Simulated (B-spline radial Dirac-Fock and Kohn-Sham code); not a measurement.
**Subshell photoionisation cross sections of At⁴⁺ against photon energy**

System: astatine as At⁴⁺, configuration [Xe] 4f14 5d10 6s2 6p1.

Input file task.json (cfg lists n, l and occupation; rrms is the nuclear radius in fm):

```json
{"items": [{
  "Z": 85,
  "q": 4,
  "cfg": [[1, 0, 2], [2, 0, 2], [2, 1, 6], [3, 0, 2], [3, 1, 6], [3, 2, 10], [4, 0, 2], [4, 1, 6], [4, 2, 10], [4, 3, 14], [5, 0, 2], [5, 1, 6], [5, 2, 10], [6, 0, 2], [6, 1, 1]],
  "A": 210,
  "rrms": 5.5391,
  "do": ["binding", "quiet", "photo"],
  "hv": [154.0, 800, 1030.0, 1240.0, 1253.6, 1550.0, 2020.0, 2984.4, 8420.0, 13300.0, 15000, 30000, 40000, 59318.2, 100000, 152000.0]
}]}
```

Launch: `python xray_run.py task.json out`

Method: independent-particle photoionisation in a Dirac-Hartree-Slater potential with a Latter tail, all multipoles, thresholds from Dirac-Fock ΔSCF. Computed with a radial atomic solver. Values are in kb; a dash marks an energy below the computed threshold. Values for outer subshells far above threshold carry numerical ripple of a few per cent.

```tsv
hν (eV)	1s	3d3/2	4p3/2	4f5/2	5d5/2
154	–	–	–	–	388
800	–	–	–	844	72.5
1030	–	–	150	470	52.8
1240	–	–	121	290	40.0
1253.6	–	–	120	281	39.3
1550	–	–	90.5	155	27.7
2020	–	–	61.6	69.2	17.1
2984.4	–	244	32.3	19.2	7.44
8420	–	12.2	4.09	0.392	0.487
13300	–	2.76	1.42	0.0586	0.117
15000	–	1.83	1.05	0.0349	0.0790
30000	–	0.158	0.171	0.00163	0.00716
40000	–	0.0546	0.0761	0.000435	0.00248
59318.2	–	0.0125	0.0240	7.08e-05	0.000561
100000	1.57	0.00172	0.00491	6.50e-06	7.54e-05
152000	0.541	0.000356	0.00134	9.92e-07	1.52e-05
```

At 152000 eV the multipoles beyond E1 give 18.1 % of 1s, 65.3 % of 3d3/2, 44.4 % of 4p3/2, 82.0 % of 4f5/2, 66.9 % of 5d5/2.
